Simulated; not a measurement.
Consider the formal loss of a carbene: `C[C@H]1N[Si@H]1C` → `[CH2]` (triplet) + `CC1N[SiH2]1`.

Gas-phase electronic energies from the program, PBE0-D4/def2-TZVP geometries. CBS: MP2 limit from def2 TZ/QZ plus the TZ coupled-cluster correction, frozen cores. This one scheme is used for every species. Functionals use def2-TZVPP. Triplets are unrestricted, without spin–orbit coupling.

`C[C@H]1N[Si@H]1C`:

Z-matrix (Å, degrees):
```
C
C 1 1.504
H 1 1.093 2 110.8
H 1 1.092 2 111.2 3 120.3
H 1 1.096 2 111.1 3 -120.1
N 2 1.500 1 115.3 3 -168.0
Si 2 1.835 1 127.2 3 -96.0
H 2 1.092 1 113.1 3 57.5
H 6 1.009 2 116.3 1 -119.2
C 7 1.855 2 125.6 1 -3.2
H 7 1.486 2 117.2 1 152.5
H 10 1.093 7 110.9 2 99.8
H 10 1.093 7 110.6 2 -140.4
H 10 1.091 7 110.2 2 -20.7
```

`[CH2]` (triplet):

Z-matrix (Å, degrees):
```
C
H 1 1.079
H 1 1.079 2 134.9
```

`CC1N[SiH2]1`:

```xyz
11

C     1.295    0.202   -0.770
C    -0.170    0.126   -0.442
N    -0.612   -1.133    0.232
Si   -0.930    0.243    1.224
H     1.904   -0.109    0.081
H     1.542   -0.456   -1.611
H     1.580    1.222   -1.042
H    -0.817    0.460   -1.257
H    -1.322   -1.670   -0.245
H    -2.307    0.779    1.344
H    -0.162    0.336    2.485
```

| level | ΔE (eV) |
| --- | --- |
| ωB97M-V | 5.06 |
| HF/def2-QZVPP | 3.46 |

(1) What does CCSD(T)/CBS give? (Best estimate.)

Largest T1 diagnostic among the species: 0.012.

## Answers

(1) The calculation gave: +5.02 eV. The listed levels differ from it by 0.04, -1.56 eV.

The D4 term adds +0.11 eV with B3LYP and +0.06 eV with PBE0; it sums over pairs of atoms, weighted by their polarisabilities, and B3LYP, whose exchange is more repulsive, gets the larger term. In def2-TZVPP, CCSD(T) changes the Hartree–Fock value by +1.44 eV (the triples alone add +0.12 eV) and MP2 changes it by +1.59 eV.

B3LYP here is the variant with VWN-RPA as its local correlation; programs differ in this.

CCSD(T)/CBS has its own doubt, a few kJ/mol and more with outer-core shells, so smaller differences from it don't rank the levels.

Wall-clock times of runs on species here (3 to 14 atoms): PBE0-D4/def2-TZVPP single point (3 runs), 0.5 to 4.2 s each on 2 to 4 threads; CCSD(T)/def2-QZVPP single point, 5.5 s on 2 threads; wB97M-V/def2-TZVPP single point (3 runs), 1.6 to 17 s each on 2 to 4 threads; MP2/def2-QZVPP single point (2 runs), 31 to 32 s each on 2 to 4 threads; PBE0-D4/def2-TZVP vibrational analysis (2 runs), 1.9 s to 3.3 min each on 2 threads; CCSD(T)/def2-TZVPP single point (3 runs), 1 s to 8 min each on 2 to 4 threads. They ran on AMD EPYC 7R13 or Arm Neoverse V1. The hosts were shared, and the program was a development build.
